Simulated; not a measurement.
`C[SiH2][AlH][S][AlH2]` → `[AlH2][S][AlH2]` + `C[SiH]` at 500 K and 1 bar (silylene formation by 1,1-elimination).

Isolated molecules relaxed with PBE0-D4/def2-TZVP; ΔE leaves out vibrations. CCSD(T)/CBS is the MP2 limit (def2-TZVPP, def2-QZVPP) plus CCSD(T) − MP2 in def2-TZVPP, frozen cores. This one scheme is used for every species. Each species was taken in one conformer, which may not be the lowest.

```
                species  CCSD(T)/CBS energy (Eh)  H − E (kJ/mol)  S (J/(mol·K))
`C[SiH2][AlH][S][AlH2]`              -1213.82345           268.2          522.1
      `[AlH2][S][AlH2]`               -884.26538           117.2          377.2
               `C[SiH]`               -329.46712           135.7          295.1
```

H − E and S are ideal-gas, rigid-rotor, harmonic terms from PBE0-D4/def2-TZVP, for one conformer and one mirror image of each species. 1 Eh = 2625.50 kJ/mol, R = 8.31446 J/(mol·K).

Question: By hand: ΔE, ΔH, ΔS and ΔG.

Answer: ΔE = (-884.26538) + (-329.46712) − (-1213.82345) = 0.09095 Eh = 238.8 kJ/mol. Δ(H − E) = 117.2 + 135.7 − 268.2 = -15.3, so ΔH = 223.5 kJ/mol. ΔS = 377.2 + 295.1 − 522.1 = 150.2 J/(mol·K). ΔG = 223.5 − 500 × (150.2)/1000 = 148.4 kJ/mol.

Question: By hand: the equilibrium constant, and the temperature at which ΔG would vanish if ΔH and ΔS stayed fixed.

Answer: log₁₀ K = −ΔG/(RT ln 10) = -15.5. ΔG = 0 at ΔH/ΔS = 1488 K.

The number of gas molecules changes by +1, which sets the sign of ΔS. A doubt of 5 kJ/mol in ΔE shifts log₁₀ K by 0.5 here. Other conformers and mirror images would add mixing entropy, several J/(mol·K) or more a flexible species. Modes under 60 cm⁻¹, often nearly free rotors, make the harmonic entropy too high. These are equilibria of isolated gas molecules and say nothing of rates. Largest T1 diagnostic: 0.012 (customary marks: 0.02 for closed shells, 0.045 for open ones).

Wall-clock times of runs on species here (6 to 13 atoms): PBE0-D4/def2-TZVPP single point (3 runs), 0.9 to 6 s each on 2 to 4 threads; PBE0-D4/def2-TZVP relaxation (3 runs), 9 s to 2.5 min each on 2 to 4 threads; MP2/def2-QZVPP single point (2 runs), 11 to 39 s each on 2 to 4 threads; CCSD(T)/def2-QZVPP single point, 3.9 min on 2 threads. They ran on Arm Neoverse V1 or Arm Neoverse V2 (where recorded). Some hosts were shared, so the times are rough. The program was a development build.
